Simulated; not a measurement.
Trend from Cr+ to Sg+: ionisation energy by Delta-SCF between NIST ground configurations, and size. All-electron calculation, scalar-relativistic Kohn-Sham, BLYP, spin-polarised, spherical densities, point nucleus; open shells are filled with parallel spins first (spin-orbit coupling, left out, can overturn this in heavy ions). Program: a radial shooting solver on a logarithmic mesh with Libxc functionals.

| species | configuration | IE (eV) | NIST (eV) | kind | -e(HOMO) (eV) | outermost | <r> outermost (bohr) | r at 0.001 e/bohr^3 (bohr) |
|---|---|---|---|---|---|---|---|---|
| Cr+ | [Ar] 3d5 | 17.075 | 16.486 | exp. | 10.733 (3d) | 3d | 1.38 | 3.56 |
| Mo+ | [Kr] 4d5 | 16.245 | 16.2 | semi-emp. | 11.132 (4d) | 4d | 1.87 | 3.96 |
| W+ | [Xe] 4f14 5d4 6s1 | 16.309 | 16.4 | semi-emp. | 12.414 (5d) | 6s | 2.91 | 4.27 |
| Sg+ | [Rn] 5f14 6d3 7s2 | 17.037 | 17.1 | semi-emp. | 12.269 (6d) | 7s | 2.83 | 4.45 |

Reference values: NIST Atomic Spectra Database (exp. = measured, semi-emp. = semi-empirical, theory = theoretical value adopted there). Open shells are spherical and high-spin; term and fine-structure splittings are not resolved. Spin-orbit splitting is averaged out at the scalar-relativistic level.

Time and hardware: 8 timed runs behind this took 0.14 to 0.44 s of wall time each (median 0.26 s), on one thread (processor not recorded).
